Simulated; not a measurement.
Reactions of C3H8OSn, SMILES `C[CH](C)[Sn][OH]`.

Gas-phase electronic energies from the program, PBE0-D4/def2-TZVP geometries. CCSD(T)/CBS adds triple-zeta CCSD(T) − MP2 to the extrapolated MP2 energy (def2 sets, frozen cores). This one scheme is used for every species, atoms too. For atomizations the MP2-based limit and the directly extrapolated one differ by several kJ/mol either way, and by 10 to 25 for some Ge, Se and Sn compounds, so smaller differences from it don't rank the levels. DFT in def2-TZVPP. No spin–orbit coupling; open shells (•) take unrestricted orbitals. Spin–orbit coupling would lower the free atoms: a little for C, O; strongly for Sn. Elements past krypton have def2 core potentials. For Br, Sn outer-core shells are correlated without core-valence functions, so the limit isn't a true one: a few kJ/mol of doubt a bond, and 10 to 20 or more in all where bonds break to atoms. Scalar relativity is left out up to krypton. Each species was taken in one conformer, which may not be the lowest.

```
                                                                                                   reaction  r2SCAN-D4 (kcal/mol)  MP2/CBS(def2) (kcal/mol)  ωB97M-V (kcal/mol)  PBE0-D4 (kcal/mol)
                                                        `C[CH](C)[Sn][OH]` + HCl → `C[CH](C)[Sn][Cl]` + H₂O                 -17.9                     -19.8               -18.3               -19.7
                          `C[CH](C)[Sn][OH]` + `C[CH](C)[Sn][Cl]` → `[OH][Sn][Cl]` + `C[CH](C)[Sn][CH](C)C`                   1.5                       0.5                 1.8                 1.7
                                                  `C[CH](C)[Sn][OH]` → `[CH2]` (triplet) + `C[CH2][Sn][OH]`                  97.0                     106.6               102.9               101.9
                                                  `C[CH](C)[Sn][OH]` + `CCC` → `C[CH](C)[Sn][CH](C)C` + H₂O                  28.7                      23.6                27.0                25.5
`C[CH](C)[Sn][OH]` + `CC1=CC(C)=[O+][Sn-]([Cl])[O]1` → `CC1=CC(C)=[O+][Sn-]([OH])[O]1` + `C[CH](C)[Sn][Cl]`                   1.8                       1.1                 1.1                 1.1
                                                         `C[CH](C)[Sn][OH]` + NH₃ → `[NH2][Sn][OH]` + `CCC`                 -21.2                     -19.7               -20.6               -19.6
                                                                `C[CH](C)[Sn][OH]` → 3 C• + 8 H• + O• + Sn•                1153.3                    1170.3              1152.7              1153.3
                                     `C[CH](C)[Sn][OH]` + `FC(F)(Cl)Br` → `C[CH](C)[Sn][F]` + `OC(F)(Cl)Br`                 -12.2                     -13.2               -12.8               -12.7
                                             `C[CH](C)[Sn][OH]` + `COB(O)O` → `C[O][Sn][OH]` + `CC(C)B(O)O`                   1.9                       2.4                 2.5                 3.2
                                     `C[CH](C)[Sn][OH]` + `CB(N)[SiH3]` → `CNB(C)[SiH3]` + `C[CH2][Sn][OH]`                   6.5                       8.0                 6.6                 6.2
```

(1) Give the CCSD(T)/CBS values in the same order. (Best estimate.)

Largest T1 diagnostic: 0.017, for `CC1=CC(C)=[O+][Sn-]([OH])[O]1`.

## Answers

(1) The program gave: -18.8, 0.9, 103.0, 24.6, 1.2, -19.7, 1157.0, -12.9, 2.8, 7.0 kcal/mol.

Wall-clock times of runs on species here (2 to 21 atoms): PBE0-D4/def2-TZVPP single point (21 runs), 0.2 to 18 s each on 2 to 8 threads, plus one NVIDIA H100 GPU for 4 of the runs; r2SCAN-D4/def2-TZVPP single point (21 runs), 0.45 to 11 s each on 2 to 8 threads, plus one NVIDIA H100 GPU for 4 of the runs; B97M-V/def2-TZVPP single point (20 runs), 0.55 to 19 s each on 2 to 8 threads, plus one NVIDIA H100 GPU for 3 of the runs; PBE0-D4/def2-TZVP relaxation (21 runs), 0.65 s to 1.8 min each on 2 to 8 threads, plus one NVIDIA H100 GPU for 5 of the runs; CCSD(T)/def2-TZVPP single point (21 runs), 0.25 s to 17 min each on 2 to 8 threads, plus one NVIDIA H100 GPU for 6 of the runs; PBE0-D4/def2-TZVP vibrational analysis (17 runs), 0.8 s to 4.3 min each on 2 to 8 threads, plus one NVIDIA H100 GPU for one of the runs. They ran on various AMD EPYC and Arm Neoverse processors (where recorded). Some hosts and some GPUs were shared, so the times are rough. The program was a development build.
